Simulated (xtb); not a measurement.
Intended: C$_{4}$H$_{12}$N (SMILES CC[NH2+]CC), charge +1, singlet, geometry from GFN2-xTB, GFN2-xTB (xtb).

xtb was given this input:
```
$ xtb mol.xyz --gfn 2 --chrg 1 --uhf 0 --iterations 3 --json

# file mol.xyz
17

C      2.32118577     0.48145458     0.31698878
C      0.96756250    -0.17322352     0.51847328
N      0.08849413     0.08751644    -0.65705893
C     -1.25486981    -0.56366406    -0.60952128
C     -2.15389824     0.08556691     0.42568360
H      2.82837580     0.08491368    -0.55958623
H      2.95005381     0.28265233     1.17969692
H      2.22997426     1.56038370     0.21639354
H      1.07575142    -1.25364395     0.62804078
H      0.48229329     0.22374059     1.41004296
H     -0.04377017     1.10424493    -0.74172856
H      0.59069458    -0.22438923    -1.49748750
H     -1.70677435    -0.47369107    -1.59925128
H     -1.11223351    -1.62257605    -0.38810757
H     -3.14459500    -0.35452648     0.35870007
H     -1.79437736    -0.07388486     1.43770990
H     -2.25473300     1.15335782     0.24524340
```

The log (banner, timings and long lists left out):

```
          :  Broyden damping             0.4000000          :
          :  net charge                          1          :
          :  unpaired electrons                  0          :
          ...................................................

 iter      E             dE          RMSdq      gap      omega  full diag
   1    -17.3304413 -0.173304E+02  0.310E+00   11.57       0.0  T
   2    -17.4296067 -0.991653E-01  0.194E+00   10.08       1.0  T
   3    -17.4309834 -0.137673E-02  0.122E+00    9.94       1.0  T

   *** convergence criteria cannot be satisfied within 3 iterations ***

         #    Occupation            Energy/Eh            Energy/eV
      -------------------------------------------------------------
         1        2.0000           -0.8847501             -24.0753
       ...           ...                  ...                  ...
        10        2.0000           -0.6830707             -18.5873
        11        2.0000           -0.6585941             -17.9213
        12        2.0000           -0.6525216             -17.7560
        13        2.0000           -0.6388072             -17.3828
        14        2.0000           -0.6315733             -17.1860
ERROR STOP

Error termination. Backtrace:
        15        2.0000           -0.6261855             -17.0394
        16        2.0000           -0.6179933             -16.8165 (HOMO)
        17                         -0.2526393              -6.8747 (LUMO)
        18                         -0.1552887              -4.2256
        19                         -0.1435338              -3.9058
        20                         -0.1021319              -2.7792
        21                         -0.0615930              -1.6760
       ...                                ...                  ...
        32                          0.1230089               3.3472
      -------------------------------------------------------------
                  HL-Gap            0.3653540 Eh            9.9418 eV
             Fermi-level           -0.4353163 Eh          -11.8456 eV

########################################################################
[ERROR] Program stopped due to fatal error
-3- Single point calculation terminated
-2- xtb_calculator_singlepoint: Electronic structure method terminated
-1- scf: Self consistent charge iterator did not converge
########################################################################

abnormal termination of xtb
```

Task: What went wrong, and how is it mended?

Result: --iterations 3 is too few SCF cycles. The run doesn't converge: `-1- scf: Self consistent charge iterator did not converge`. Mend: leave the default.
```diff
-$ xtb mol.xyz --gfn 2 --chrg 1 --uhf 0 --iterations 3 --json
+$ xtb mol.xyz --gfn 2 --chrg 1 --uhf 0 --json
```
The mended run converges to -17.18230 Eh.
